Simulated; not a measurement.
Species: Tc20+. Configuration: [Ar] 3d5. Calculated with a radial shooting solver on a logarithmic mesh with Libxc functionals: Dirac Kohn-Sham, PBEsol, spin-unpolarised, spherical densities, finite nucleus; open shells fill j = l - 1/2 first; Fermi nuclear charge, rms radius 4.4112 fm.

Unscreened Slater integrals over Kohn-Sham orbitals (cm^-1). Large and small components are both included. Empty in this configuration: 4s1/2.

integral,value
"F0(3d5/2,3d5/2)",558970
"F2(3d5/2,3d5/2)",283510
"F4(3d5/2,3d5/2)",182070
"F0(3d5/2,3d3/2)",561000
"F2(3d5/2,3d3/2)",284210
"G2(3d5/2,3d3/2)",282870
"G4(3d5/2,3d3/2)",181630
"F0(3d5/2,3p3/2)",526200
"F2(3d5/2,3p3/2)",254900
"G1(3d5/2,3p3/2)",284130
"G3(3d5/2,3p3/2)",185820
"F0(3d5/2,3p1/2)",532890
"G3(3d5/2,3p1/2)",190630
"F0(3d5/2,4s1/2)",306800
"G2(3d5/2,4s1/2)",29225
"F0(3d3/2,3d3/2)",563070
"F2(3d3/2,3d3/2)",284950
"F0(3d3/2,3p3/2)",527830
"F2(3d3/2,3p3/2)",254810
"G1(3d3/2,3p3/2)",282910
"G3(3d3/2,3p3/2)",185020
"F0(3d3/2,3p1/2)",534590
"G1(3d3/2,3p1/2)",293170
"F0(3d3/2,4s1/2)",307180
"G2(3d3/2,4s1/2)",29098
"F0(3p3/2,3p3/2)",506540
"F2(3p3/2,3p3/2)",255670
"F0(3p3/2,3p1/2)",512130
"G2(3p3/2,3p1/2)",257260
"F0(3p3/2,4s1/2)",302150
"G1(3p3/2,4s1/2)",30329
"F0(3p1/2,3p1/2)",517980
"F0(3p1/2,4s1/2)",303390
"G1(3p1/2,4s1/2)",30444
"F0(4s1/2,4s1/2)",244440

Time and hardware: the calculation behind this took 0.09 s of wall time on one thread (processor not recorded).
